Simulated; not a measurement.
Geometry (Å), basis def2-TZVPD:
```xyz
2

Ga     0.00000     0.00000    -0.05452
H      0.00000     0.00000     1.69002
```

Output of a run of the program:

```
WARN dft: RAYON_NUM_THREADS=1 ignored (pool sized by the plan → 1); use --threads N
Functional definition: wB97X
integrals: 0.02 GiB planned
461 factors; their error is unknown
integrals: 0.05 GiB planned
132 factors; integrals over basis functions are off by at most 3.6e-5 eV
mean field: 0.27 GiB planned
mean field evaluation 1: about -52393.3107 eV, gradient 1.9e1 eV
mean field evaluation 2: about -52393.4401 eV, gradient 2.2e1 eV
mean field evaluation 4: about -52394.1037 eV, gradient 4.0e-1 eV
mean field evaluation 8: about -52394.2063 eV, gradient 9.1e-3 eV
mean field evaluation 16: about -52393.3691 eV, gradient 3.0e0 eV
mean field -52394.20625604 eV, -1925.4515658408 hartree, gradient 4.5e-5 eV, S^2 0.753178; 1 other end points of the search recorded, 0 dependent functions left out
reference -52394.20622982 eV, -1925.4515648773 hartree; 17, 16 occupied and 46, 47 virtual orbitals, 461 factors
Total energy: -52394.20622982 eV, -1925.4515648773 hartree
```

**Question.** Write an input that produces this run.

**Answer.** This is not unique; one that fits is 
Input:
```yaml
crystal:
  periodic: [false, false, false]
  atoms:
    - {symbol: Ga, position_ang: [-0.00000000, -0.00000000, -0.05451688]}
    - {symbol: H, position_ang: [0.00000000, 0.00000000, 1.69002326]}
basis:
  gaussian:
    orbitals: def2-TZVPD
hamiltonian:
  xc: {name: wB97X}
total_charge: -1
magnetization: {spin_polarized: true, initial_magnetization: 1}
```
